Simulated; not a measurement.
Born–Oppenheimer molecular dynamics of BF3 + H2 (6 atoms, charge 0, multiplicity 1). It goes on from the last frame of an earlier run, with new velocities.

Level of theory: RKS PBE0/def2-SVP.

```
ensemble                      : NVE (velocity Verlet)
time step                     : 0.25 fs
steps asked                   : 250
starting velocities drawn for : 100 K
seed                          : 506040
```

First frame:

```xyz
6
Properties=species:S:1:pos:R:3
H 0.803 -2.106 -1.868
H 0.147 -2.408 -2.090
F -0.543 -1.090 1.161
B -0.047 0.083 0.911
F -0.842 0.998 0.392
F 1.256 0.375 1.151
```

Question: What does the run give?

Answer: All steps were run.

- steps done: 250
- time covered: 62.5 fs
- mean temperature over the second half: 133 K
- spread of the potential energy over the second half: 3.8 meV per atom
- mean potential energy of the second half above the start: -2.8 meV per atom

The conserved energy stayed within 0.0083 meV per atom of its start (net change -0.005 meV per atom), so the integration is sound. The system heated up, since it started high on the potential surface and ran downhill. A run of 0.062 ps of so small a system gives no equilibrium averages.

Question: What happens to the structure?

Answer: The same pairs are bonded in the first frame and the last. Pairs count as bonded within 1.25 times the sum of covalent radii (0.12 Å more for H–H). The details hang on the random start.

Question: How do temperature and energy run in time?

Answer: 
```
time (fs)  T (K)  potential energy less start (eV)  conserved less start (meV/atom)
      0.0    100                             0.000                             0.00
      2.0     69                             0.016                             0.00
      4.0     87                             0.007                             0.00
      6.0    152                            -0.027                             0.00
      8.0    195                            -0.049                            -0.01
     10.0    169                            -0.035                             0.00
     12.0     98                             0.001                             0.00
     14.0     72                             0.014                             0.01
     16.0    112                            -0.006                             0.00
     18.0    174                            -0.038                            -0.01
     20.0    181                            -0.042                             0.00
     22.0    137                            -0.019                             0.00
     24.0     93                             0.004                             0.01
     26.0    109                            -0.005                             0.00
     28.0    154                            -0.028                             0.00
     30.0    171                            -0.037                            -0.01
     32.0    127                            -0.014                             0.00
     34.0     69                             0.016                             0.00
     36.0     52                             0.025                             0.01
     38.0     96                             0.002                             0.00
     40.0    163                            -0.032                             0.00
     42.0    194                            -0.049                            -0.01
     44.0    166                            -0.034                             0.00
     46.0    111                            -0.006                             0.00
     48.0    104                            -0.002                             0.00
     50.0    156                            -0.029                             0.00
     52.0    200                            -0.052                            -0.01
     54.0    170                            -0.036                             0.00
     56.0    110                            -0.005                             0.00
     58.0     91                             0.005                             0.01
     60.0    140                            -0.021                             0.00
     62.0    192                            -0.048                             0.00
```

Time of the run: 3.8 min on 1 thread of Arm Neoverse V2, with other jobs on the host, peak memory 0.1 GiB.
